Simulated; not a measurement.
Geometry (Å), basis cc-pV(Q+d)Z:
```xyz
5

Si    -1.17134    -0.17343     0.34627
Cl     1.28158     0.16850    -0.30086
H     -1.40915    -1.12243    -0.78895
H     -1.56462     1.18065    -0.16135
H     -2.41431    -0.49463     1.21706
```

Output of a run of the program:

```
WARN dft: RAYON_NUM_THREADS=1 ignored (pool sized by the plan → 1); use --threads N
Functional definition: HF
integrals: 0.16 GiB planned
310 factors; integrals over basis functions are off by at most 6.5e0 eV
481 factors; integrals over basis functions are off by at most 7.5e-1 eV
mean field: 0.55 GiB planned
mean field evaluation 1: about -20413.6973 eV, gradient 9.7e0 eV
mean field evaluation 2: about -20414.5975 eV, gradient 4.0e0 eV
mean field evaluation 4: about -20414.7932 eV, gradient 5.8e-1 eV
mean field evaluation 8: about -20414.8042 eV, gradient 2.1e-6 eV
mean field -20414.80415687 eV, -750.2302151135 hartree, gradient 2.1e-6 eV, S^2 0.759824; 0 other end points of the search recorded, 0 dependent functions left out
10 core orbitals not correlated
reference -20414.80415687 eV, -750.2302151135 hartree; 8, 7 occupied and 200, 201 virtual orbitals, 481 factors
second order -9.88279004 eV of doubles, -0.00000000 eV of singles
Total energy: -20424.68694690 eV, -750.5934009487 hartree
```

**Question.** Write an input that produces this run.

**Answer.** This is not unique; one that fits is 
```yaml
crystal:
  periodic: [false, false, false]
  atoms:
    - {symbol: Si, position_ang: [-1.17133653, -0.17343155, 0.34627255]}
    - {symbol: Cl, position_ang: [1.28157539, 0.16849737, -0.30085775]}
    - {symbol: H, position_ang: [-1.40914827, -1.12243005, -0.78894705]}
    - {symbol: H, position_ang: [-1.56461609, 1.18064801, -0.16134527]}
    - {symbol: H, position_ang: [-2.41430589, -0.49463146, 1.21705835]}
basis:
  gaussian:
    orbitals: cc-pV_Q+d_Z.json
    fitting: {mean_field: def2-universal-jkfit, correlation: cc-pVQZ-RIFIT.json}
total_charge: -1
magnetization: {spin_polarized: true, initial_magnetization: 1}
correlation: {method: mp2, electrons: outside_noble_gas}
``` A basis named .json is the Basis Set Exchange file of that set.

Keys are those of the program.
